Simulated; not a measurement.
Reaction (redistribution): `O[SiH2]C[SiH](O)F` + `O[Si@@H](Cl)[Si@@H](O)Cl` → `O[SiH2][SiH](O)Cl` + `O[Si@H](Cl)C[Si@@H](O)F`

Calculated with an electronic-structure code (gas phase, PBE0-D4/def2-TZVP geometries, no zero-point term in ΔE). CCSD(T)/CBS is the MP2 limit (def2-TZVPP, def2-QZVPP) plus CCSD(T) − MP2 in def2-TZVPP, frozen cores. DFT in def2-TZVPP. B3LYP here is the variant with VWN-RPA as its local correlation; programs differ in this. Each species was taken in one conformer, which may not be the lowest.

Task: Is it downhill or uphill in electronic energy at CCSD(T)/CBS, and by how much? (Best estimate.)

Result: the program gave: Nearly level: ΔE = +0.03 eV.

Task: What do these levels give: PBE-D4, B3LYP-D4, ωB97M-V, PBE, PBE0, B3LYP, HF/def2-TZVPP, MP2/def2-TZVPP, SCS-MP2/def2-TZVPP, CCSD/def2-TZVPP, SCS-MP2/def2-QZVPP, HF/CBS(def2)? (Estimate.)

Result: The calculation gave: PBE-D4 0.04, B3LYP-D4 0.04, ωB97M-V 0.02, PBE 0.04, PBE0 0.03, B3LYP 0.04, HF/def2-TZVPP 0.01, MP2/def2-TZVPP 0.03, SCS-MP2/def2-TZVPP 0.03, CCSD/def2-TZVPP 0.02, SCS-MP2/def2-QZVPP 0.03, HF/CBS(def2) 0.01 eV.

Largest T1 diagnostic among the species: 0.011.

Wall times of runs on species here: PBE0-D4/def2-TZVP relaxation (4 runs), 25 to 85 s each. They ran on 2 to 4 threads of AMD EPYC 7R13 or Arm Neoverse V2, plus one NVIDIA H100 GPU for 3 of the runs. Shared hosts and GPUs; development build.
